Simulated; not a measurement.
Ideal-gas functions of ClGeH$_{4}$N, SMILES `[NH2][GeH2][Cl]` at 500 K and 1 bar, from a frequency run at PBE0-D4/def2-TZVP.

Molar mass 126.1 g/mol, point group Cs (symmetry number 1), electronic degeneracy 1, moments of inertia 39.884, 155.984, 186.418 u Å². Harmonic wavenumbers (cm⁻¹, unscaled): 185, 233, 404, 486, 558, 680, 717, 801, 852, 934, 1585, 2190, 2201, 3566, 3661.

Use S(trans) = R[1.5 ln M + 2.5 ln T − 1.1517]; rotational temperatures θ = 24.2544 K / I; S(rot) = R[ln(√π/σ · √(T³/θAθBθC)) + 1.5]; for each mode x = 1.438777 ν̃/T, S = R[x/(eˣ − 1) − ln(1 − e⁻ˣ)] and H = RT x/(eˣ − 1); 1 cm⁻¹ = 0.0119627 kJ/mol; R = 8.31446 J/(mol·K).

Question: By hand: the entropy, in J/(mol·K).

Answer: Translation 179.9. Rotation: θ = 0.6081, 0.1555, 0.1301 K, giving 113.0. Vibration, mode by mode: 13.65, 11.79, 7.52, 6.17, 5.22, 3.94, 3.63, 3.00, 2.67, 2.22, 0.49, 0.11, 0.11, 0.00, 0.00, in all 60.5. Electronic 0.0. Sum 353.4 J/(mol·K).

Question: By hand: H − E and G − E in kJ/mol, counted from the electronic energy.

Answer: Zero-point energy ½ × 19053 × 0.0119627 = 114.0; thermal vibration 17.6; translation, rotation and pV give 4 RT = 16.6. H − E = 148.2 kJ/mol, and G − E = 148.2 − 500 × 353.4/1000 = -28.5 kJ/mol.

Vibration gives 17 % of the entropy. The sum counts one conformer and one mirror image; others add a mixing term.

Wall times of runs on this molecule (7 atoms): PBE0-D4/def2-TZVP relaxation, 19 s; PBE0-D4/def2-TZVP vibrational analysis, 70 s. They ran on 2 threads (processor not recorded). The program was a development build.
